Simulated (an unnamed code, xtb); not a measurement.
# A geometry optimisation of C3H11HfN with r2SCAN-D4/def2-SVP

The starting geometry of this gas-phase triplet is a given trial structure with two atoms exchanged.

```xyz
16

C    -1.8600    0.1957   -1.1735
C    -0.0477   -1.8471    1.2818
C     0.0162    0.1332    0.1402
Hf    1.9640    0.2317   -1.0656
N    -0.0293    1.8114    1.3848
H    -1.8619    0.9943   -1.9277
H    -2.0150   -0.7406   -1.7290
H    -2.7736    0.3438   -0.5806
H     0.2898   -2.6905    0.6623
H    -1.0607   -2.1113    1.6166
H     0.5790   -1.8716    2.1828
H     2.0687   -0.6002   -1.7771
H     2.0725    1.1488   -1.6611
H     2.8538    0.1870   -0.4219
H     0.6879    2.5356    1.3824
H    -0.8839    2.2797    1.6856
```

**Question.** Guess where an optimisation with r2SCAN-D4/def2-SVP ends from this start.

**Answer.** It ends as a structure with H11 bridging Hf4 and C2, H12 bridging H13 and Hf4, H13 bridging H12 and Hf4, given below by its coordinates. Distances that change by over a tenth: C2–Hf4 (3.73 → 2.89 Å), Hf4–H11 (4.11 → 2.64 Å), Hf4–H12 (1.10 → 2.08 Å), Hf4–H13 (1.10 → 2.09 Å), Hf4–H14 (1.10 → 1.89 Å), H12–H13 (1.75 → 0.84 Å). Contacts that close: C1–C3 (2.29 → 1.49 Å), C2–C3 (2.29 → 1.50 Å), Hf4–N5 (3.53 → 2.03 Å).

The energy falls by 35.19 eV over 57 steps:

```json
{"step": "1", "E − E(last) (eV)": "35.192"}
{"step": "7", "E − E(last) (eV)": "3.256"}
{"step": "13", "E − E(last) (eV)": "1.773"}
{"step": "20", "E − E(last) (eV)": "1.018"}
{"step": "26", "E − E(last) (eV)": "0.308"}
{"step": "32", "E − E(last) (eV)": "0.118"}
{"step": "38", "E − E(last) (eV)": "0.054"}
{"step": "45", "E − E(last) (eV)": "0.009"}
{"step": "51", "E − E(last) (eV)": "0.001"}
{"step": "57", "E − E(last) (eV)": "0.000"}
```

Final geometry (Å):

```yaml
atoms:
  - { symbol: C, position_ang: [-2.2068, -0.4122, -0.2215] }
  - { symbol: C, position_ang: [-0.1352, -1.8354, 0.1453] }
  - { symbol: C, position_ang: [-0.7287, -0.4705, -0.0527] }
  - { symbol: Hf, position_ang: [1.0344, 0.8045, 0.0265] }
  - { symbol: N, position_ang: [0.7475, 2.8053, 0.2493] }
  - { symbol: H, position_ang: [-2.5882, 0.6071, -0.3869] }
  - { symbol: H, position_ang: [-2.5397, -1.0413, -1.0718] }
  - { symbol: H, position_ang: [-2.7231, -0.8220, 0.6701] }
  - { symbol: H, position_ang: [-0.3329, -2.5039, -0.7170] }
  - { symbol: H, position_ang: [-0.5480, -2.3423, 1.0406] }
  - { symbol: H, position_ang: [0.9698, -1.8242, 0.2961] }
  - { symbol: H, position_ang: [2.8618, -0.0098, -0.5276] }
  - { symbol: H, position_ang: [2.5389, 0.1797, -1.2837] }
  - { symbol: H, position_ang: [2.3675, 0.0827, 1.1473] }
  - { symbol: H, position_ang: [1.2271, 3.4047, 0.9226] }
  - { symbol: H, position_ang: [0.0558, 3.3776, -0.2367] }
```

From the same start GFN2-xTB ends elsewhere, differing in C2–C3 (2.78 against 1.50 Å here), C3–N5 (1.41 against 3.61 Å here), Hf4–N5 (3.25 against 2.03 Å here), Hf4–H11 (3.14 against 2.64 Å here), H12–H13 (2.96 against 0.84 Å here).

From so rough a start the end depends on the optimiser's path, so another program may land elsewhere. The end wasn't checked by frequencies. Open shells are spin-unrestricted. The triplet needn't be the ground state. Atoms past krypton carry core potentials, without spin–orbit terms. Run with the unnamed code, 6.5 min on 2 threads of Intel(R) Xeon(R) 6975P-C (Granite Rapids) (shared host).
